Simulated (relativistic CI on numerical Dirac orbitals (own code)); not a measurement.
## Energy levels of Es LXXVII

Calculated at this level of theory: Dirac-Coulomb-Breit CI, separate exchange-only KLI orbitals for each configuration, model QED (radiative potential, 1s self-energy scaled to tabulated hydrogen-like ionisation energies), unscaled Slater integrals (own radial code, finite nucleus).

Configurations in the expansion (outside the closed core [Ne]): 3s2 3p6 3d5, 3s2 3p5 3d6, 3s2 3p4 3d7, 3s 3p6 3d6, 3p6 3d7, 3s 3p5 3d7, 3s2 3p6 3d4 4s, 3s2 3p6 3d4 4p, 3s2 3p4 3d6 4s, 3s2 3p5 3d5 4s, 3s2 3p6 3d4 4f, 3s2 3p6 3d3 4s2, 3s 3p6 3d5 4s. Levels of other configurations are missing.

| No. | Configuration | Term | J | E (eV) | % | Landé g | jj configuration (%) |
| --- | --- | --- | --- | --- | --- | --- | --- |
| 41 | 3s2 3p6 3d5 | 2G | 9/2 | 854.93 | 46 | 1.105 | 3d3/2 3d5/2^4 (100) |
| 42 | 3s2 3p6 3d5 | 2D | 5/2 | 862.36 | 53 | 1.099 | 3d3/2 3d5/2^4 (99) |
| 43 | 3s2 3p6 3d5 | 2G | 7/2 | 867.78 | 45 | 1.022 | 3d3/2 3d5/2^4 (100) |
| 44 | 3s2 3p6 3d5 | 2S | 1/2 | 876.30 | 40 | 1.473 | 3d3/2 3d5/2^4 (99) |
| 45 | 3s2 3p6 3d5 | 2D | 3/2 | 901.74 | 72 | 0.830 | 3d3/2 3d5/2^4 (99) |
| 46 | 3s2 3p5 3d6 | 6F° | 11/2 | 1002.69 | 46 | 1.224 | 3p3/2^3 3d3/2^3 3d5/2^3 (99) |
| 47 | 3s2 3p5 3d6 | 6F° | 9/2 | 1005.57 | 38 | 1.310 | 3p3/2^3 3d3/2^3 3d5/2^3 (99) |
| 48 | 3s2 3p5 3d6 | 4H° | 13/2 | 1008.10 | 67 | 1.160 | 3p3/2^3 3d3/2^3 3d5/2^3 (100) |
| 49 | 3s2 3p5 3d6 | 4P° | 5/2 | 1017.53 | 24 | 1.253 | 3p3/2^3 3d3/2^3 3d5/2^3 (99) |
| 50 | 3s2 3p5 3d6 | 2D° | 3/2 | 1017.95 | 30 | 1.025 | 3p3/2^3 3d3/2^3 3d5/2^3 (100) |
| 51 | 3s2 3p5 3d6 | 4F° | 7/2 | 1018.31 | 33 | 1.311 | 3p3/2^3 3d3/2^3 3d5/2^3 (99) |
| 52 | 3s2 3p5 3d6 | 4I° | 15/2 | 1018.40 | 65 | 1.129 | 3p3/2^3 3d3/2^3 3d5/2^3 (100) |
| 53 | 3s2 3p5 3d6 | 6D° | 9/2 | 1020.76 | 22 | 1.196 | 3p3/2^3 3d3/2^3 3d5/2^3 (99) |
| 54 | 3s2 3p5 3d6 | 2F° | 7/2 | 1023.78 | 35 | 1.120 | 3p3/2^3 3d3/2^3 3d5/2^3 (100) |
| 55 | 3s2 3p5 3d6 | 2I° | 13/2 | 1030.52 | 46 | 1.110 | 3p3/2^3 3d3/2^3 3d5/2^3 (100) |
| 56 | 3s2 3p5 3d6 | 4P° | 1/2 | 1031.38 | 34 | 1.680 | 3p3/2^3 3d3/2^3 3d5/2^3 (99) |
| 57 | 3s2 3p5 3d6 | 4G° | 11/2 | 1032.81 | 41 | 1.134 | 3p3/2^3 3d3/2^3 3d5/2^3 (99) |
| 58 | 3s2 3p5 3d6 | 2G° | 9/2 | 1033.99 | 32 | 1.114 | 3p3/2^3 3d3/2^3 3d5/2^3 (99) |
| 59 | 3s2 3p5 3d6 | 2P° | 3/2 | 1036.20 | 25 | 1.244 | 3p3/2^3 3d3/2^3 3d5/2^3 (99) |
| 60 | 3s2 3p5 3d6 | 4D° | 7/2 | 1040.08 | 30 | 1.152 | 3p3/2^3 3d3/2^3 3d5/2^3 (99) |
| 61 | 3s2 3p5 3d6 | 4D° | 5/2 | 1047.77 | 20 | 1.148 | 3p3/2^3 3d3/2^3 3d5/2^3 (99) |
| 62 | 3s2 3p5 3d6 | 4G° | 9/2 | 1053.28 | 36 | 1.132 | 3p3/2^3 3d3/2^3 3d5/2^3 (100) |
| 63 | 3s2 3p5 3d6 | 4D° | 5/2 | 1055.19 | 41 | 1.231 | 3p3/2^3 3d3/2^3 3d5/2^3 (99) |
| 64 | 3s2 3p5 3d6 | 2P° | 3/2 | 1055.56 | 32 | 1.133 | 3p3/2^3 3d3/2^3 3d5/2^3 (99) |
| 65 | 3s2 3p5 3d6 | 2H° | 11/2 | 1063.38 | 58 | 1.109 | 3p3/2^3 3d3/2^3 3d5/2^3 (99) |
| 66 | 3s2 3p5 3d6 | 2F° | 7/2 | 1064.51 | 40 | 1.088 | 3p3/2^3 3d3/2^3 3d5/2^3 (99) |
| 67 | 3s2 3p5 3d6 | 2F° | 5/2 | 1067.17 | 26 | 1.172 | 3p3/2^3 3d3/2^3 3d5/2^3 (99) |
| 68 | 3s2 3p5 3d6 | 4D° | 7/2 | 1068.12 | 24 | 1.119 | 3p3/2^3 3d3/2^3 3d5/2^3 (99) |
| 69 | 3s2 3p5 3d6 | 2D° | 3/2 | 1070.55 | 41 | 1.170 | 3p3/2^3 3d3/2^3 3d5/2^3 (99) |
| 70 | 3s2 3p5 3d6 | 4D° | 5/2 | 1073.79 | 29 | 1.206 | 3p3/2^3 3d3/2^3 3d5/2^3 (99) |
| 71 | 3s2 3p5 3d6 | 4P° | 1/2 | 1073.93 | 34 | 1.302 | 3p3/2^3 3d3/2^3 3d5/2^3 (99) |
| 72 | 3s2 3p5 3d6 | 2F° | 5/2 | 1079.11 | 32 | 1.130 | 3p3/2^3 3d3/2^3 3d5/2^3 (99) |
| 73 | 3s2 3p5 3d6 | 2H° | 11/2 | 1079.25 | 47 | 1.072 | 3p3/2^3 3d3/2^3 3d5/2^3 (99) |
| 74 | 3s2 3p5 3d6 | 2G° | 9/2 | 1079.54 | 31 | 1.109 | 3p3/2^3 3d3/2^3 3d5/2^3 (99) |
| 75 | 3s2 3p5 3d6 | 2F° | 7/2 | 1080.80 | 30 | 1.099 | 3p3/2^3 3d3/2^3 3d5/2^3 (99) |
| 76 | 3s2 3p5 3d6 | 4D° | 3/2 | 1085.13 | 22 | 1.365 | 3p3/2^3 3d3/2^3 3d5/2^3 (98) |
| 77 | 3s2 3p5 3d6 | 2G° | 7/2 | 1088.02 | 32 | 1.103 | 3p3/2^3 3d3/2^3 3d5/2^3 (99) |
| 78 | 3s2 3p5 3d6 | 4D° | 1/2 | 1090.06 | 38 | 0.805 | 3p3/2^3 3d3/2^3 3d5/2^3 (99) |
| 79 | 3s2 3p5 3d6 | 2G° | 9/2 | 1090.73 | 60 | 1.068 | 3p3/2^3 3d3/2^3 3d5/2^3 (100) |
| 80 | 3s2 3p5 3d6 | 4P° | 3/2 | 1094.35 | 32 | 1.394 | 3p3/2^3 3d3/2^3 3d5/2^3 (99) |
| 81 | 3s2 3p5 3d6 | 2D° | 5/2 | 1099.03 | 26 | 1.197 | 3p3/2^3 3d3/2^3 3d5/2^3 (99) |
| 82 | 3s2 3p5 3d6 | 2G° | 9/2 | 1099.13 | 39 | 1.069 | 3p3/2^3 3d3/2^3 3d5/2^3 (99) |
| 83 | 3s2 3p5 3d6 | 2F° | 7/2 | 1107.11 | 34 | 1.121 | 3p3/2^3 3d3/2^3 3d5/2^3 (99) |
| 84 | 3s2 3p5 3d6 | 2F° | 5/2 | 1109.32 | 38 | 1.031 | 3p3/2^3 3d3/2^3 3d5/2^3 (99) |
| 85 | 3s2 3p5 3d6 | 2D° | 3/2 | 1111.66 | 33 | 0.998 | 3p3/2^3 3d3/2^3 3d5/2^3 (99) |

Energies count from the lowest computed level; ° marks odd parity. Filled j subshells are mostly left out of the jj labels.

The mean weight of the leading LS term, summed over parents, in these 45 levels is 38 %, and that of the leading jj configuration (from the same eigenvectors) 99 %, so jj coupling describes them better and the LS labels are nominal.

At this charge energies of transitions that change n are usually good to better than 1 %, and those within a shell (Δn = 0) to a few per cent.

LS names give the leading component of a level, which can be under half, so a name can repeat, a term be missing and a line seem to break the LS rules.

Time and hardware: the calculation behind this needed 1.6 s of wall time on one thread (processor not recorded).
